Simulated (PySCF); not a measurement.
Isomers of C6H12O3Si, mass 160.056 u with the commonest isotopes. Computed with PBE0/pcSseg-1 in PySCF (dipole) on a GFN2-xTB geometry, gas phase. One conformer each, none proved a minimum here; rigid rotors.

**Question.** Order these by dipole moment, largest first.
A. `[CH2:1]=[CH:2][CH2:3][O:4][C:5](=[O:6])[C@@H:7]([CH3:8])[O:9][SiH3:10]` with C1–C2–C3–O4 -2°, C2–C3–O4–C5 -148°, C3–O4–C5–O6 0°, O4–C5–C7–C8 73°, C5–C7–O9–Si10 -24°
B. `[CH3:1][Si:2]([CH3:3])([CH3:4])[O:5][C@H:6]1[O:7][CH2:8][C:9]1=[O:10]` with Si2–O5–C6–O7 -69°
C. `[CH3:1][CH2:2][O:3][CH2:4][C@H:5]1[O:6][CH2:7][C:8](=[O:9])[SiH2:10]1` with C1–C2–O3–C4 -179°, C2–O3–C4–C5 170°, O3–C4–C5–O6 -148°, C4–C5–O6–C7 164°, C5–O6–C7–C8 -42°, O6–C7–C8–O9 -166°, C7–C8–Si10–C5 8°

**Answer.** C (3.78 D), A (3.43 D), B (1.07 D).

**Question.** Order these by rotational constant C, largest first.
A. `[CH3:1][O:2][CH2:3][CH2:4][C@@H:5]1[O:6][CH2:7][C:8](=[O:9])[SiH2:10]1` with C1–O2–C3–C4 179°, O2–C3–C4–C5 55°, C3–C4–C5–O6 173°, C4–C5–O6–C7 -173°, C5–O6–C7–C8 45°, O6–C7–C8–O9 165°, C7–C8–Si10–C5 -8°
B. `[CH3:1][Si:2]([CH3:3])([CH3:4])[O:5][C@H:6]1[O:7][CH2:8][C:9]1=[O:10]` with Si2–O5–C6–O7 -69°
C. `[CH2:1]=[CH:2][CH2:3][O:4][C:5](=[O:6])[C@@H:7]([CH3:8])[O:9][SiH3:10]` with C1–C2–C3–O4 -2°, C2–C3–O4–C5 -148°, C3–O4–C5–O6 0°, O4–C5–C7–C8 73°, C5–C7–O9–Si10 -24°

**Answer.** B (757.0 MHz), A (517.8 MHz), C (504.2 MHz).

**Question.** Order these by rotational constant A, largest first.
A. `[CH3:1][C@H:2]([O:3][SiH3:4])[C:5](=[O:6])[O:7][CH:8]1[CH2:9][CH2:10]1` with C1–C2–O3–Si4 -98°, C1–C2–C5–O6 105°, C2–C5–O7–C8 178°, C5–O7–C8–C9 157°
B. `[CH3:1][O:2][CH2:3][CH2:4][C@@H:5]1[O:6][CH2:7][C:8](=[O:9])[SiH2:10]1` with C1–O2–C3–C4 179°, O2–C3–C4–C5 55°, C3–C4–C5–O6 173°, C4–C5–O6–C7 -173°, C5–O6–C7–C8 45°, O6–C7–C8–O9 165°, C7–C8–Si10–C5 -8°
C. `[CH2:1]=[CH:2][CH2:3][O:4][C:5](=[O:6])[C@@H:7]([CH3:8])[O:9][SiH3:10]` with C1–C2–C3–O4 -2°, C2–C3–O4–C5 -148°, C3–O4–C5–O6 0°, O4–C5–C7–C8 73°, C5–C7–O9–Si10 -24°
D. `[CH3:1][Si:2]([CH3:3])([CH3:4])[O:5][C@H:6]1[O:7][CH2:8][C:9]1=[O:10]` with Si2–O5–C6–O7 -69°
E. `[CH3:1][CH2:2][O:3][CH2:4][C@H:5]1[O:6][CH2:7][C:8](=[O:9])[SiH2:10]1` with C1–C2–O3–C4 -179°, C2–O3–C4–C5 170°, O3–C4–C5–O6 -148°, C4–C5–O6–C7 164°, C5–O6–C7–C8 -42°, O6–C7–C8–O9 -166°, C7–C8–Si10–C5 8°

**Answer.** A (2636 MHz), E (2563 MHz), C (2473 MHz), B (2405 MHz), D (1762 MHz).

| SMILES | point group | Ia (u·Å²) | Ib (u·Å²) | Ic (u·Å²) | κ | μa (D) | μb (D) | μc (D) |
| --- | --- | --- | --- | --- | --- | --- | --- | --- |
| C=CCOC(=O)[C@@H](C)O[SiH3] | C1 | 204.32 | 903.46 | 1002.35 | -0.94 | 3.20 | 0.89 | 0.88 |
| COCC[C@@H]1OCC(=O)[SiH2]1 | C1 | 210.14 | 865.56 | 976.06 | -0.93 | 3.43 | 0.09 | 0.55 |
| C[Si](C)(C)O[C@H]1OCC1=O | C1 | 286.79 | 593.18 | 667.61 | -0.81 | 0.12 | 0.40 | 0.99 |
| CCOC[C@H]1OCC(=O)[SiH2]1 | C1 | 197.16 | 857.51 | 1014.59 | -0.91 | 3.49 | 1.40 | 0.34 |
| C[C@H](O[SiH3])C(=O)OC1CC1 | C1 | 191.69 | 876.45 | 982.01 | -0.94 | 3.61 | 1.22 | 0.15 |

Run times: 5 timed runs behind this (PBE0/pcSseg-1 NMR shielding; inputs of 22 atoms) took 51 s to 2.6 min of wall time each (median 1.8 min), on one thread of Arm Neoverse N1 (where recorded). Some hosts were shared with other jobs.
